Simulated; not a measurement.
The numbers below are computed, except where a source is named.
The curium ion Cm+, 95 electrons, occupied as [Xe] 4f14 5d10 5f8 6s1 6p6 7s2 (not the ground configuration). Code: a radial shooting solver on a logarithmic mesh with Libxc functionals. Model: scalar-relativistic Kohn-Sham, PBEsol, spin-polarised, spherical densities, finite nucleus; open shells are filled with parallel spins first (spin-orbit coupling, left out, can overturn this in heavy ions); Fermi nuclear charge, rms radius 5.8153 fm. Some entries of the table are withheld. Estimate them.

orbital,occ.,eigenvalue (eV),<r^2> (bohr^2)
1s up,1,-128669.1,0.0002318
1s down,1,-128669.0,0.0002318
2s up,1,-24469.18,0.003443
2s down,1,-24469.10,0.003443
2p up,3,-20029.90,0.003149
2p down,3,-20029.82,0.003149
3s up,1,-6270.624,0.02206
3s down,1,-6269.882,0.02206
3p up,3,-5050.304,0.02405
3p down,3,-5049.530,0.02405
3d up,5,-4056.546,0.02010
3d down,5,-4055.923,0.02010
4s up,1,-1644.541,0.1009
4s down,1,-1643.999,0.1009
4p up,3,-1246.378,0.1190
4p down,3,-1245.890,0.1190
4d up,5,-868.6118,0.1292
4d down,5,-868.0719,0.1291
4f up,7,-476.9715,0.1251
4f down,7,-476.1967,0.1249
5s up,1,-380.8465,0.4216
5s down,1,-378.4869,0.4196
5p up,3,-255.2820,0.5402
5p down,3,-252.2563,0.5367
5d up,5,-129.3903,0.7403
5d down,5,-125.6600,0.7344
6s up,1,-65.3487,2.006
6s down,0,-61.1965,2.054
6p up,3,-35.0230,(1)
6p down,3,-31.9387,(2)
5f up,7,-15.8363,1.799
5f down,1,-11.8680,1.993
7s up,1,-10.7833,13.05
7s down,1,-10.3202,13.82

Answer. 
(1) 6p up <r^2> (bohr^2): 3.091
(2) 6p down <r^2> (bohr^2): 3.260

Time and hardware: the run behind this took 0.37 s of wall time on one thread (processor not recorded).
